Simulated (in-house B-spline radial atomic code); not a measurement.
Successive ionisation energies of polonium; each step leads to the configuration of the next row (after the last: [Ar] 3d2). NIST's values go from ground level to ground level; the uncertainty of those that are theory runs from under 0.1 % in few-electron ions to several per cent in heavy many-electron ones. Computed with a radial B-spline atomic code at the basis-set limit: non-relativistic Hartree-Fock, average of the configuration, point nuclei.

This level leaves out relativity, spin-orbit splitting included, which matters for heavy ions.

| ion | configuration | ionisation energy (eV) | tabulated value (eV) | tabulated kind | computed minus tabulated (eV) | highest orbital | largest mean radius (bohr) |
| --- | --- | --- | --- | --- | --- | --- | --- |
| Po52+ | [Ar] 3d10 4s2 4p2 | 2956.1 | 3194 | tabulated theory | -238 | 4p | 0.35953 |
| Po53+ | [Ar] 3d10 4s2 4p1 | 3021.5 | 3268 | tabulated theory | -246 | 4p | 0.35821 |
| Po54+ | [Ar] 3d10 4s2 | 3177.9 | 3450 | tabulated theory | -272 | 4s | 0.35692 |
| Po55+ | [Ar] 3d10 4s1 | 3245.9 | 3524.2 | semi-empirical | -278 | 4s | 0.35533 |
| Po56+ | [Ar] 3d10 | 5814.6 | 5785 | tabulated theory | 30 | 3d | 0.18466 |
| Po57+ | [Ar] 3d9 | 5965.0 | 5930 | tabulated theory | 35 | 3d | 0.18386 |
| Po58+ | [Ar] 3d8 | 6117.0 | 6084 | tabulated theory | 33 | 3d | 0.18305 |
| Po59+ | [Ar] 3d7 | 6270.5 | 6248 | tabulated theory | 22 | 3d | 0.18225 |
| Po60+ | [Ar] 3d6 | 6425.4 | 6405 | tabulated theory | 20 | 3d | 0.18146 |
| Po61+ | [Ar] 3d5 | 6581.8 | 6557 | tabulated theory | 25 | 3d | 0.18067 |
| Po62+ | [Ar] 3d4 | 6739.7 | 6856 | tabulated theory | -116 | 3d | 0.17989 |
| Po63+ | [Ar] 3d3 | 6899.0 | 7015 | tabulated theory | -116 | 3d | 0.17911 |

Problem. Where is the largest jump?

Solution. From Po55+ to Po56+, by a factor of 1.79 (3245.9 to 5814.6 eV); the highest orbital goes from 4s to 3d.

Run times: 13 timed runs behind this took 0.03 to 0.07 s of wall time each (median 0.05 s), on one thread (processor not recorded).
